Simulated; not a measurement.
# Reading a saddle point

A first-order saddle point of CH$_{5}$AlOS, singlet, PBE0-D4/def2-TZVP, with one imaginary mode of 475i cm⁻¹:

```xyz
9
angstrom
Al -0.4099 -0.9319 0.1312
S 0.9632 -0.3219 -1.7577
O -1.6414 0.2701 0.0270
C -0.5474 0.9047 0.7479
H 0.8384 0.4720 -0.5409
H -0.2765 -2.4294 0.5788
H 2.0995 -0.8778 -1.3006
H -0.7660 1.0507 1.8104
H -0.2600 1.8634 0.3039
```

Computed with an electronic-structure code (basis: def2-TZVPP and def2-QZVPP); correlated methods freeze the cores. Extrapolation: Hartree–Fock as exp(−7.88 √X), correlation as X^−2.97.

Task: Which contacts change along the imaginary mode, and what lies on either side? (A judgement: the text doesn't fix the answer.)

Result: The calculation gives: The step is CH₅AlOS ([CH3][O][AlH][SH]) → CH₃AlO ([CH2]1[O][AlH]1) + H₂S (still joined by a long Al–S bond), with the molecules in contact on both sides. Shortening one way: Al1–C4, S2–H5; lengthening the same way: Al1–S2, C4–H5.
```csv
pair,one side (Å),saddle (Å),other side (Å)
Al1–C4,2.85,1.94,1.89
S2–H5,3.30,1.46,1.34
Al1–S2,2.18,2.41,2.49
C4–H5,1.10,1.94,2.92
```

Task: Which side is lower, and how far does the saddle lie above each? (To be estimated.)

Result: By the calculation: The side with Al1–S2, C4–H5 short is lower by 2.919 eV; the saddle lies 3.253 eV above it and 0.334 eV above the other (CCSD(T) at an estimated basis limit (MP2 extrapolated from triple and quadruple zeta, plus CCSD(T) − MP2 in triple zeta); electronic energies).

The T1 diagnostic stays at or below 0.016.

Labels in which every atom is bracketed show which atoms are joined, not bond orders.

For scale, one of the runs: CCSD(T)/def2-TZVPP, 216 basis functions, launched by `dft run in.yaml --threads 4 --pin off --events-out ev --progress --plain --max-ram 9574MiB`. The run took 43 s on 4 CPU threads of an Arm Neoverse V2 (shared host), with 3 GiB of host memory at its peak.
